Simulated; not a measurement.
Reactions of AlBH$_{6}$Si (`[BH2][AlH][SiH3]`).

Gas-phase electronic energies from the program, PBE0-D4/def2-TZVP geometries. CCSD(T)/CBS is the MP2 limit (def2-TZVPP, def2-QZVPP) plus CCSD(T) − MP2 in def2-TZVPP, frozen cores. This one scheme is used for every species. def2 core potentials past Kr. For As, In outer-core shells are correlated without core-valence functions, which leaves a few kJ/mol of doubt a bond. Scalar relativity is left out up to krypton. One conformer a species, not always the lowest.

(1) Order these by ΔE at CCSD(T)/CBS, lowest first. (Best estimate.)
A. `[BH2][AlH][SiH3]` + `B[SiH2]C[SiH3]` → `[SiH3][CH2][AlH][SiH3]` + `B[SiH2]B`
B. `[BH2][AlH][SiH3]` + `CS[AsH2]` → `[BH2][AlH][S]C` + `[SiH3][AsH2]`
C. `[BH2][AlH][SiH3]` + `N=C(F)S` → `B/N=C(/F)S` + `[AlH2][SiH3]`
D. `[BH2][AlH][SiH3]` + `[OH][In]([OH])[OH]` → `[OH][In]([OH])[O][SiH3]` + `[BH2][AlH2]`
E. `[BH2][AlH][SiH3]` + `C[SiH2]N[SiH3]` → `BN([SiH3])[SiH2]C` + `[AlH2][SiH3]`
F. `[BH2][AlH][SiH3]` + `C[SiH2]CF` → `B[SiH](C)CF` + `[AlH2][SiH3]`

Largest T1 diagnostic: 0.017, for `[OH][In]([OH])[OH]`.

## Answers

(1) E (-36.9 kcal/mol), C (-32.5 kcal/mol), B (-29.1 kcal/mol), D (-21.7 kcal/mol), A (-5.2 kcal/mol), F (0.0 kcal/mol).

Wall-clock times of runs on species here: PBE0-D4/def2-TZVP vibrational analysis (15 runs), 16 s to 4.6 min each. They ran on 2 to 4 threads of various AMD EPYC, Arm Neoverse and Intel Xeon processors (where recorded), plus one NVIDIA H100 GPU for one of the runs. Some shared hosts and GPUs; development build.
